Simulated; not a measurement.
Neutral darmstadtium, configuration [Rn] 5f14 6d9 7s1 (a chosen configuration; the ground configuration is not known).

Method: scalar-relativistic Kohn-Sham, r2SCAN, spin-polarised, spherical densities, finite nucleus; open shells are filled with parallel spins first (spin-orbit coupling, left out, can overturn this in heavy ions); meta-GGA in the generalised Kohn-Sham scheme; Fermi nuclear charge, rms radius 6.05 fm (estimated from 0.836 A^(1/3) + 0.57 fm); computed with a radial shooting solver on a logarithmic mesh with Libxc functionals.

Energy parts (eV):
total: -1215806.07
kinetic: 1584237.65
electron-nucleus: -3218215.86
Hartree: 436100.21
exchange-correlation: -17928.06

Orbitals (lengths in bohr, moments of r in powers of bohr):
orbital	occ.	eigenvalue (eV)	<r^4>	<r^2>
1s up	1	-183101.6	6.992e-08	0.0001500
1s down	1	-183101.6	6.992e-08	0.0001500
2s up	1	-36979.80	8.616e-06	0.002184
2s down	1	-36979.75	8.616e-06	0.002184
2p up	3	-28144.63	0.00001010	0.002233
2p down	3	-28144.59	0.00001010	0.002233
3s up	1	-9873.663	0.0003056	0.01417
3s down	1	-9873.647	0.0003056	0.01417
3p up	3	-7504.730	0.0004421	0.01679
3p down	3	-7504.714	0.0004421	0.01679
3d up	5	-6005.180	0.0003559	0.01432
3d down	5	-6005.147	0.0003559	0.01432
4s up	1	-2793.915	0.005723	0.06340
4s down	1	-2793.870	0.005723	0.06340
4p up	3	-2025.377	0.009099	0.07935
4p down	3	-2025.339	0.009099	0.07935
4d up	5	-1451.960	0.01111	0.08570
4d down	5	-1451.912	0.01111	0.08570
4f up	7	-912.1636	0.01029	0.07806
4f down	7	-912.1164	0.01029	0.07806
5s up	1	-706.3445	0.08552	0.2484
5s down	1	-706.2385	0.08553	0.2484
5p up	3	-454.1318	0.1533	0.3301
5p down	3	-454.0387	0.1533	0.3301
5d up	5	-247.0622	0.2677	0.4267
5d down	5	-246.9652	0.2676	0.4267
5f up	7	-56.5314	0.7590	0.6617
5f down	7	-56.3774	0.7510	0.6597
6s up	1	-119.7686	1.624	1.070
6s down	1	-119.5194	1.609	1.067
6p up	3	-54.1604	4.384	1.719
6p down	3	-53.5880	4.239	1.697
6d up	5	-6.3708	37.36	4.420
6d down	4	-5.1457	39.34	4.435
7s up	1	-8.8862	92.89	7.690
7s down	0	-7.1178	110.0	8.203

The highest occupied level is 6d down at -5.146 eV. The configuration is held as typed, so some empty levels lie below it. The electron density at the nucleus is 3.361e+07 e/bohr^3 (large components only). The density falls to 0.001 e/bohr^3 at r = 4.40 bohr. Spin moment in Bohr magnetons: 2. Summed over all electrons, <r^2> = 78.75 bohr^2, which gives a Langevin (diamagnetic) susceptibility term of -62.4 x 10^-6 cm^3/mol.

The run behind this needed 0.42 s of wall time on one thread (processor not recorded).
